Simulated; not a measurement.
Ca19+, 1 electrons, occupied as 1s0.75 2p0.25 (fractional occupations, a model configuration).

Calculated with a radial shooting solver on a logarithmic mesh with Libxc functionals: non-relativistic Kohn-Sham, SCAN, spin-polarised, spherical densities, point nucleus; open shells are filled with parallel spins first; meta-GGA in the generalised Kohn-Sham scheme.

Energy parts (eV):
total: -4423.061
kinetic: 4422.922
electron-nucleus: -8844.629
Hartree: 123.177
exchange-correlation: -124.532

Orbitals (lengths in bohr, moments of r in powers of bohr):
| orbital | occ. | eigenvalue (eV) | <r^4> |
|---|---|---|---|
| 1s up | 0.75 | -5363.975 | 0.0001403 |
| 2p up | 0.25 | -1280.836 | 0.01146 |

The highest occupied level is 2p up at -1280.8 eV. The spin density at the nucleus is 1919 e/bohr^3 (1s 1919), a Fermi contact field of 1.01e+05 T. Virial ratio -V/T = 2.00003.

Timing: the run behind this took 0.06 s (wall time) on one thread (processor not recorded).
